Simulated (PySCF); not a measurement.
AtO and its ions

TPSS; At def2-SVP with ECP60, O def2-SVP; scalar-relativistic core potentials (PySCF 2.14). Neutral (UKS): doublet (π ↑), Re = 2.051 Å, ωe = 591 cm⁻¹, De = 2.33 eV, HOMO -5.59 eV, LUMO -4.95 eV.

AtO⁺ (UKS): triplet (π ↑↑), Re = 1.971 Å, ωe = 700 cm⁻¹. The energies at the minima are -337.47599 hartree for AtO and -337.14129 for AtO⁺.

Q: Work out the adiabatic ionisation energy, without and with harmonic zero-point energies (1 hartree = 27.2114 eV, 1 eV = 8065.5 cm⁻¹), and the change of the bond length.

A: At TPSS: 0.33470 hartree = 9.108 eV between the minima; the zero-point term (700.0 − 591.0)/2 cm⁻¹ = +0.007 eV makes it 9.114 eV. Re changes by -8.0 pm against the neutral. The electron leaves a π orbital, and the shorter bond of the ion fits an antibonding orbital, or a change in how ionic the bond is.

These are scalar-relativistic numbers at best; spin–orbit coupling would shift them, the dissociation energy most. States were picked by a PBE0 search and need not be the measured ground states.
